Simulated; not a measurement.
Values are calculated unless marked as measured or tabulated.
All-electron atom: Po I in [Hg] 6p(up 3, down 1) (the NIST ground configuration). Level of theory: scalar-relativistic Kohn-Sham, r2SCAN, spin-polarised, spherical densities, finite nucleus; meta-GGA in the generalised Kohn-Sham scheme; Fermi nuclear charge, rms radius 5.5628 fm (a radial shooting solver on a logarithmic mesh with Libxc functionals).

Unscreened Slater integrals over Kohn-Sham orbitals (eV). They are taken over the spin-up orbitals.

| integral | value |
|---|---|
| F0(6p,6p) | 8.8661 |
| F2(6p,6p) | 4.7413 |
| F0(6p,6s) | 9.9666 |
| G1(6p,6s) | 6.0028 |
| F0(6p,5d) | 11.088 |
| F2(6p,5d) | 3.2716 |
| G1(6p,5d) | 1.1726 |
| G3(6p,5d) | 1.0032 |
| F0(6s,6s) | 11.775 |
| F0(6s,5d) | 14.072 |
| G2(6s,5d) | 2.7114 |
| F0(5d,5d) | 20.862 |
| F2(5d,5d) | 10.928 |
| F4(5d,5d) | 7.3242 |

Derived for the open shells (J is the average intra-shell exchange parameter used in DFT+U). 6p: J = F2/5 = 0.9483 eV.

Timing: the calculation behind this took 0.24 s of wall time on one thread (processor not recorded).
